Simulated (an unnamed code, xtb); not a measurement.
One start, two levels: Zn(Et)(SH), ligands placed rigidly round Zn1: linear, second arrangement.

```xyz
10

Zn     0.7571     1.0100     0.6419
C      0.1222    -0.3359    -0.7747
C     -1.2440    -0.9464    -0.4888
H      0.8657    -1.1282    -0.8411
H      0.1004     0.1660    -1.7402
H     -2.0235    -0.1879    -0.4563
H     -1.2520    -1.4879     0.4568
H     -1.5006    -1.6553    -1.2781
S      1.4709     2.5230     2.2345
H      2.7039     2.0425     2.2461
```
Charge 0, spin multiplicity 1.

With GFN2-xTB in xtb the first stationary point (minimum) lies 0.77 kcal/mol below the start; the intended bonds are there, in a shape that is bent, 145°; point group Cs.

Task: What does PBE0/def2-TZVP, restricted as run in the unnamed code give from the same start?

Result: The same connectivity: the first stationary point (minimum) lies 3.79 kcal/mol below the start; the intended bonds are there, in a shape that is linear; point group C1.
Distances (Å): Zn1–C2 1.950, Zn1–S9 2.181, C2–C3 1.527, C2–H4 1.095, C2–H5 1.095, C3–H6 1.093, C3–H7 1.093, C3–H8 1.095, S9–H10 1.345; angles (°): C2–Zn1–S9 179.2, Zn1–C2–C3 115.7, Zn1–C2–H4 107.0, Zn1–C2–H5 107.1, C3–C2–H4 110.4, C3–C2–H5 110.4, H4–C2–H5 105.7, C2–C3–H6 112.0, C2–C3–H7 112.0, C2–C3–H8 111.4, H6–C3–H7 107.0, H6–C3–H8 107.0, H7–C3–H8 107.0, Zn1–S9–H10 92.8.  Bonds are judged by distance (1.2 times the sum of covalent radii, 1.32 for bridging hydrogen, 1.5 where pieces are held stiffly; atoms across a flat four-ring of two O, N, S or halogen bridges, and doubly bridged s-block atoms, are not joined).
